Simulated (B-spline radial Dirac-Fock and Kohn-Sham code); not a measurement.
Ionisation of each subshell: Fm⁹⁵⁺

System: fermium as Fm⁹⁵⁺, configuration [He] 2s2 2p1; nuclear rms radius 5.8852 fm (A = 257).

Input file task.json (cfg lists n, l and occupation; rrms is the nuclear radius in fm):

```json
{"items": [{
  "Z": 100,
  "q": 95,
  "cfg": [[1, 0, 2], [2, 0, 2], [2, 1, 1]],
  "A": 257,
  "rrms": 5.8852,
  "do": ["binding"]
}]}
```

Command: `python xray_run.py task.json out`

These are calculated numbers from an atomic code on a B-spline grid; the model is multi-electron Dirac-Fock with separately optimised hole states, Breit and Lamb-shift corrections added in first order. Correlation energy is missing from these numbers. Energies are counted from the vacuum level.

All terms are in eV, carry their sign (relaxation lowers the binding energy) and add up to the binding energy; ⟨r⟩ is the mean radius of the orbital in the initial state.

```
subshell  −ε (Koopmans)  relaxation    Breit      QED  binding energy  ⟨r⟩ (bohr)
      1s       156772.5      -11.95  -508.19  -351.02        155901.3       0.012
      2s        39595.4       -1.00   -62.16   -66.10         39466.2       0.048
      2p        35028.0       -0.92   -54.42   -10.88         34961.8       0.049
```

For the deepest level, K (1s), the Breit terms make up -0.326 % of the binding energy, QED -0.225 % and orbital relaxation -0.008 %.

Going to the tabulated ground configuration of the next ion removes an electron from L2,3 (2p), computed at 34961.8 eV. NIST lists 39100 ± 400 eV as the ionisation energy of this species (theoretical), +4138.19 eV from the computed value. Where a p, d or f shell is open in either ion the computed value averages over both j values and all terms, while the table refers to the lowest levels; that difference holds spin-orbit splitting (largest in heavy or highly charged ions), term energies where several electrons share open shells, and correlation, and it can reach 10 % or more.
